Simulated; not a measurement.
Input (CCSD(T)/aug-cc-pVDZ):

Input:
```yaml
crystal:
  periodic: [false, false, false]
  atoms:
    - {symbol: C, position_ang: [2.51877549, -0.25736587, 0.21660325]}
    - {symbol: C, position_ang: [1.15759880, -0.37143427, 0.20793540]}
    - {symbol: C, position_ang: [0.20241614, 0.61978070, -0.25866838]}
    - {symbol: C, position_ang: [-1.14764683, 0.58559799, -0.30021225]}
    - {symbol: C, position_ang: [-2.01532063, -0.55298305, 0.15415027]}
    - {symbol: H, position_ang: [2.76363021, 0.75080772, -0.20703965]}
    - {symbol: H, position_ang: [0.70520986, -1.29680423, 0.58659423]}
    - {symbol: H, position_ang: [0.67410695, 1.53038168, -0.63129007]}
    - {symbol: H, position_ang: [-1.67564309, 1.45154281, -0.69549726]}
    - {symbol: H, position_ang: [-2.71143851, -0.24929077, 0.94805882]}
    - {symbol: H, position_ang: [-2.63398510, -0.95149831, -0.66175544]}
    - {symbol: H, position_ang: [-1.41681820, -1.37671172, 0.54207964]}
basis:
  gaussian:
    orbitals: aug-cc-pVDZ
total_charge: -1
magnetization: {spin_polarized: false}
correlation: {method: ccsd_t, electrons: outside_noble_gas}
output: {forces: true}
```

Output:

```
Functional definition: HF
integrals: 0.72 GiB planned
1781 factors; integrals over basis functions are off by at most 8.7e-4 eV
mean field: 0.86 GiB planned
mean field evaluation 1: about -5256.3620 eV, gradient 3.3e1 eV
mean field evaluation 2: about -5256.3660 eV, gradient 3.3e1 eV
mean field evaluation 4: about -5260.3646 eV, gradient 5.1e0 eV
mean field evaluation 8: about -5260.4906 eV, gradient 5.2e-1 eV
mean field evaluation 16: about -5259.6001 eV, gradient 1.6e1 eV
mean field -5260.49409474 eV, -193.3195922909 hartree, gradient 2.9e-6 eV, S^2 0.000000; 0 other end points of the search recorded, 0 dependent functions left out; unrestricted orbitals would lower it
5 core orbitals not correlated
reference -5260.49409474 eV, -193.3195922909 hartree; 14, 14 occupied and 159, 159 virtual orbitals, 1781 factors
densities: 4.46 GiB planned
second order -19.49055817 eV of doubles, -0.00000000 eV of singles
coupled cluster: 2.23 GiB planned
cycle   1  -20.16594493 eV  change   -6.8e-1 eV  update   1.1e-1
cycle   2  -20.73504258 eV  change   -5.7e-1 eV  update   3.7e-2
cycle   3  -20.87907922 eV  change   -1.4e-1 eV  update   2.1e-2
cycle   4  -20.87682365 eV  change    2.3e-3 eV  update   7.7e-3
cycle   5  -20.87447755 eV  change    2.3e-3 eV  update   4.4e-3
cycle   6  -20.87477542 eV  change   -3.0e-4 eV  update   1.9e-3
cycle   7  -20.87447358 eV  change    3.0e-4 eV  update   1.1e-3
cycle   8  -20.87422300 eV  change    2.5e-4 eV  update   5.1e-4
cycle   9  -20.87427108 eV  change   -4.8e-5 eV  update   2.6e-4
cycle  10  -20.87440754 eV  change   -1.4e-4 eV  update   1.4e-4
cycle  11  -20.87428226 eV  change    1.3e-4 eV  update   7.5e-5
cycle  12  -20.87430738 eV  change   -2.5e-5 eV  update   4.0e-5
cycle  13  -20.87431203 eV  change   -4.7e-6 eV  update   1.9e-5
cycle  14  -20.87431150 eV  change    5.3e-7 eV  update   9.9e-6
cycle  15  -20.87431587 eV  change   -4.4e-6 eV  update   5.5e-6
cycle  16  -20.87431824 eV  change   -2.4e-6 eV  update   2.9e-6
perturbative correction -0.91429627 eV, -0.0335997683 hartree
the calculation of the forces begins
Total energy: -5282.28270926 eV, -194.1203091053 hartree
Atom 0 at     2.518775    -0.257366     0.216603 Å, force     1.200501    -0.191019     0.131810 eV/Å
Atom 1 at     1.157599    -0.371434     0.207935 Å, force    -0.692424    -0.563610     0.213985 eV/Å
Atom 2 at     0.202416     0.619781    -0.258668 Å, force     0.609546     0.370582    -0.135610 eV/Å
Atom 3 at    -1.147647     0.585598    -0.300212 Å, force    -0.780163    -0.045060    -0.012802 eV/Å
Atom 4 at    -2.015321    -0.552983     0.154150 Å, force    -0.123093    -0.088375     0.031259 eV/Å
Atom 5 at     2.763630     0.750808    -0.207040 Å, force     0.151371     0.400093    -0.164947 eV/Å
Atom 6 at     0.705210    -1.296804     0.586594 Å, force    -0.156191    -0.378540     0.156542 eV/Å
Atom 7 at     0.674107     1.530382    -0.631290 Å, force     0.199522     0.443826    -0.182456 eV/Å
Atom 8 at    -1.675643     1.451543    -0.695497 Å, force    -0.232475     0.416866    -0.189593 eV/Å
Atom 9 at    -2.711439    -0.249291     0.948059 Å, force    -0.243591     0.146340     0.307512 eV/Å
Atom 10 at    -2.633985    -0.951498    -0.661755 Å, force    -0.212090    -0.132740    -0.334473 eV/Å
Atom 11 at    -1.416818    -1.376712     0.542080 Å, force     0.279088    -0.378364     0.178773 eV/Å
Dipole moment:    -1.933518     0.380006    -0.244821 e Å
```
